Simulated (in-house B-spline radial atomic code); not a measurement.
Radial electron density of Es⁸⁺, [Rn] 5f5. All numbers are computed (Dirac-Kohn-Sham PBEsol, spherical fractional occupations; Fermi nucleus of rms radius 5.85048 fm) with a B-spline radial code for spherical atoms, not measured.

Columns: r (bohr), 4πr²n(r) (electrons per bohr), bar.

```
0.000202    3.925 #
0.000251    5.429 #
0.000311    7.399 ##
0.000385     9.98 ##
0.000478    13.41 ###
0.000592    17.81 ####
0.000735    23.54 #####
0.000911    30.78 #######
 0.00113    39.88 #########
  0.0014       51 ############
 0.00174    64.57 ###############
 0.00215    79.89 ##################
 0.00267    97.36 ######################
 0.00331    115.6 ##########################
 0.00411    133.3 ##############################
 0.00509    148.1 ##################################
 0.00632      158 ####################################
 0.00783    160.8 ####################################
 0.00972    156.4 ###################################
   0.012    147.7 #################################
  0.0149    140.2 ################################
  0.0185    141.7 ################################
   0.023    156.3 ###################################
  0.0285    178.5 ########################################
  0.0353    194.1 ############################################
  0.0438    189.8 ###########################################
  0.0543    169.9 #######################################
  0.0674    159.1 ####################################
  0.0835    174.2 #######################################
   0.104    192.7 ############################################
   0.128    176.5 ########################################
   0.159    136.3 ###############################
   0.198    125.5 ############################
   0.245    142.3 ################################
   0.304    129.8 #############################
   0.377    84.34 ###################
   0.467    55.13 ############
   0.579    49.23 ###########
   0.718    40.87 #########
   0.891    27.57 ######
     1.1    18.44 ####
    1.37     11.5 ###
     1.7    5.247 #
    2.11    1.439 
    2.61   0.2186 
    3.24  0.01515 
    4.02 0.0004039 
    4.98 3.938e-06
```

On this grid the curve has 4 maxima, near 0.00783, 0.0353, 0.104, 0.245 bohr.

The 6p1/2 radial function P(r) = rR(r), positive near the nucleus, with its small component Q(r) (sign convention: Q ≈ (P' + κP/r)/2c):

```
r (bohr)         P           Q
0.000202  0.004734      0.0126
0.000311  0.007222     0.01713
0.000478   0.01054     0.02297
0.000735   0.01518     0.03047
 0.00113   0.02192     0.03986
 0.00174   0.03208     0.05124
 0.00267   0.04754     0.06393
 0.00411   0.07152     0.07645
 0.00632    0.1072     0.08505
 0.00972    0.1557      0.0836
  0.0149    0.2062     0.06463
   0.023    0.2222     0.02395
  0.0353    0.1317    -0.02515
  0.0543    -0.105    -0.04868
  0.0835   -0.3067    -0.01757
   0.128  -0.08029      0.0297
   0.198    0.4032     0.01711
   0.304   0.07264    -0.02222
   0.467   -0.6147   -0.007165
   0.718    0.1034     0.01589
     1.1     1.064    0.005805
     1.7    0.6846   -0.002274
    2.61    0.1158  -0.0007895
    4.02  0.003436  -3.015e-05
```

Time and hardware: the run behind this took 2.6 s on one thread (processor not recorded).
